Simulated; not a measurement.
Reaction (ligand exchange at a B–N bond): `CB(F)[NH][AlH2]` + NH₃ → `CB(N)F` + `[NH2][AlH2]`

Gas-phase electronic energies from the program, PBE0-D4/def2-TZVP geometries. CCSD(T)/CBS adds triple-zeta CCSD(T) − MP2 to the extrapolated MP2 energy (def2 sets, frozen cores). This one scheme is used for every species. DFT in def2-TZVPP. HSE06 is defined as in plane-wave codes. One conformer a species, not always the lowest. Close contacts that the SMILES don't draw, and that count in the energies: Al···F 2.01 Å in `CB(F)[NH][AlH2]`.

| level | ΔE (kJ/mol) |
| --- | --- |
| HSE06-D4 | -8.6 |
| LC-ωPBE | -9.1 |
| CCSD(T)/def2-SVP | -3.2 |
| MP2/def2-TZVPP | -4.8 |

(1) What does CCSD(T)/CBS give? (An estimate is asked.)

(2) What do rigid-rotor, harmonic-oscillator terms from PBE0-D4/def2-TZVP frequencies (298.15 K, 1 bar) make of the CCSD(T)/CBS value? (An estimate is asked.)

Largest T1 diagnostic among the species: 0.012.

Results:

(1) The calculation gave: -3.0 kJ/mol. The listed levels differ from it by -5.6, -6.1, -0.2, -1.8 kJ/mol.

(2) The program gave: ΔZPE = +2.2 kJ/mol, ΔH = -2.5 kJ/mol, ΔS = 19 J/(mol·K), ΔG = -8.1 kJ/mol.

The D4 term adds +5.0 kJ/mol with B3LYP and +2.8 kJ/mol with PBE0; it sums over pairs of atoms, weighted by their polarisabilities, and B3LYP, whose exchange is more repulsive, gets the larger term. Leaving LDA and LC-ωPBE aside and taking each functional with its dispersion term where it has one, the values, not all of them listed here, spread over 9.8 kJ/mol, from BLYP-D4 to r2SCAN-D4. LDA lies +4.8 kJ/mol from PBE without D4. In def2-TZVPP, CCSD(T) changes the Hartree–Fock value by +16.1 kJ/mol (the triples alone add +2.7 kJ/mol) and MP2 changes it by +16.4 kJ/mol.

B3LYP here is the variant with VWN-RPA as its local correlation; programs differ in this.

CCSD(T)/CBS has its own doubt, a few kJ/mol and more with outer-core shells, so smaller differences from it don't rank the levels.

Wall-clock times of runs on species here (4 to 11 atoms): BLYP-D4/def2-TZVPP single point (4 runs), 0.46 to 2.1 s each; PBE0-D4/def2-TZVPP single point (4 runs), 0.46 to 2.8 s each; CCSD(T)/def2-SVP single point (4 runs), 0.51 to 4 s each; r2SCAN-D4/def2-TZVPP single point (4 runs), 1.4 to 3.9 s each; PBE0-D4/def2-TZVP relaxation (4 runs), 2.4 to 23 s each; PBE0-D4/def2-TZVP vibrational analysis (4 runs), 7.5 s to 1.7 min each. They ran on 2 to 4 threads of AMD EPYC 7R13 or Arm Neoverse V2 (where recorded). Some hosts were shared, so the times are rough. The program was a development build.
